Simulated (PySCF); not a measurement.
Intended: COS, charge -1, doublet, geometry from GFN2-xTB (a state made from the parent by changing its charge; the spin is typed, not shown lowest), MP2/def2-SVP (PySCF).

Input for PySCF:
```python
from pyscf import gto, scf, mp

mol = gto.Mole()
mol.atom = '''
    O    -1.64907801   -0.03336150   -0.05941692
    C    -0.52949391    0.41701461    0.12119998
    S     1.02309922   -0.13969972   -0.01574153
'''
mol.basis = 'def2-svp'
mol.charge = -1
mol.spin = 1
mol.verbose = 5
mol.build()

mf = scf.RHF(mol)
mf.kernel()

pt = mp.MP2(mf)
pt.kernel()
print('E(MP2) = %.10f' % pt.e_tot)
```

What the program printed (banner, timings and long lists left out):

```
PySCF version 2.14.0

[INPUT] verbose = 5
[INPUT] max_memory = 4000
[INPUT] num. atoms = 3
[INPUT] num. electrons = 31
[INPUT] charge = -1
[INPUT] spin (= nelec alpha-beta = 2S) = 1
[INPUT] symmetry False subgroup None
[INPUT] Mole.unit = angstrom
[INPUT] Symbol           X                Y                Z      unit          X                Y                Z       unit  Magmom
[...]
[INPUT] ---------------- BASIS SET ----------------
[INPUT] l, kappa, [nprim/nctr], expnt,             c_1 c_2 ...
[INPUT] C
[...]
                                186.29004992      0.040638409211
                                42.251176346      0.18025593888
                                11.676557932      0.46315121755
                                3.5930506482      0.44087173314
[...]
                                2.0103545142      0.21117025112
                                0.54771004707     0.51328172114
[...]
[INPUT] O
[...]
                                340.87010191      -0.03989003923
                                77.363135167      -0.17853911985
                                21.47964494       -0.46427684959
                                6.6589433124      -0.44309745172
[...]
                                3.863550544       0.23094120765
                                1.0480920883      0.51375311064
[...]
[INPUT] S
[...]
                                1381.5105503      -0.016683029937
                                313.8714758       -0.075262436116
                                88.053870623      -0.19376827038
                                27.039914905      -0.17718020803
[...]
                                4.9664522326      0.65066293018
                                2.0116242047      0.59712155354
[...]
                                61.306894736      -0.066547669241
                                19.103729887      -0.24828595903
                                6.6567720378      -0.48703847402
                                2.3959635161      -0.39337850312
[...]
nuclear repulsion = 76.8354158762097
number of shells = 20
number of NR pGTOs = 84
number of NR cGTOs = 46
basis = def2-svp
ecp = {}

******** <class 'pyscf.scf.rohf.ROHF'> ********
method = ROHF
initial guess = minao
damping factor = 0
level_shift factor = 0
DIIS = <class 'pyscf.scf.diis.CDIIS'>
diis_start_cycle = 1
diis_space = 8
diis_damp = 0
SCF conv_tol = 1e-09
SCF conv_tol_grad = None
SCF max_cycles = 50
direct_scf = True
direct_scf_tol = 1e-13
[...]
  Roothaan mo_energy =
[-91.63756268 -20.32652191 -11.1064279   -8.67522651  -6.36424561
  -6.36099729  -6.36027054  -1.14030705  -0.74701588  -0.46999297
  -0.34914347  -0.3293125   -0.32628559  -0.12843283  -0.12631806
   0.13881255   0.38905093   0.56527203   0.5906947    0.77954125
   0.87978407   0.93254165   0.94979662   1.08470445   1.14820125
   1.18098103   1.18402518   1.1898202    1.26869669   1.27315167
   1.28604304   1.46505688   1.54796262   1.58856085   1.66311898
   1.86632821   2.17202263   2.22010178   2.29800004   2.59503091
   2.92618222   3.25991034   3.26415171   3.72978215   3.79740969
   4.20350756]
E1 = -864.7270561773931  E2 = 277.86550743160814  Ecoul = 316.52875198094966  Exc = -38.66324454934153
cycle= 11 E= -510.026132869575  delta_E= -7.76e-10  |g|= 7.33e-06  |ddm|= 8.9e-05
                  Roothaan           | alpha              | beta
  Highest 2-occ = -0.126318119273899 | -0.129161402729924 | -0.113709304732124
  Lowest 0-occ =   0.389051261041899 |  0.376006961103407 |  0.402095560980393
  1-occ =          0.138812891739631 | -0.0999128276338212 |  0.377539016913186
  Roothaan mo_energy =
[-91.63756339 -20.32652343 -11.10642634  -8.67522687  -6.36424596
  -6.36099769  -6.36027096  -1.14030736  -0.7470157   -0.46999342
  -0.34914388  -0.32931253  -0.32628554  -0.12843293  -0.12631812
   0.13881289   0.38905126   0.56527221   0.59069484   0.77954108
   0.87978373   0.93254198   0.94979671   1.08470448   1.14820151
   1.18098135   1.18402524   1.18982034   1.26869676   1.27315176
   1.28604323   1.46505646   1.54796221   1.58856047   1.66311927
   1.86632789   2.17202287   2.22010216   2.29800032   2.59503123
   2.92618211   3.25990969   3.26415108   3.72978167   3.79740935
   4.20350714]
E1 = -864.7270558752348  E2 = 277.86550712940317  Ecoul = 316.5287522016604  Exc = -38.66324507225721
Extra cycle  E= -510.026132869622  delta_E= -4.66e-11  |g|= 3.57e-06  |ddm|= 1.74e-05
converged SCF energy = -510.026132869622

WARN: RMP2 method does not support ROHF method. ROHF object is converted to UHF object and UMP2 method is called.

Converting <class 'pyscf.scf.rohf.ROHF'> to UHF

******** <class 'pyscf.mp.ump2.UMP2'> ********
nocc = (np.int64(16), np.int64(15)), nmo = (46, 46)
transform (ia|jb) incore
E(UMP2) = -510.45946864425  E_corr = -0.433335774628144
E(SCS-UMP2) = -510.440810646126  E_corr = -0.414677776504327
E_corr(same-spin) = -0.12152902274936
E_corr(oppo-spin) = -0.311806751878784
E(MP2) = -510.4594686443
```

Problem. Diagnose this run.

Solution. A restricted method was typed for an open shell. The run ends without an error, but with the result of another method (restricted open-shell): -510.45947 Eh against -510.46127 Eh for the correct input (1.13 kcal/mol). Signs: <S^2> 0.75 in place of 0.77; MP2 correlation energy -0.4333 Eh in place of -0.4302 Eh. Mend: use the unrestricted one.
```diff
-mf = scf.RHF(mol)
+mf = scf.UHF(mol)
 mf.kernel()
```
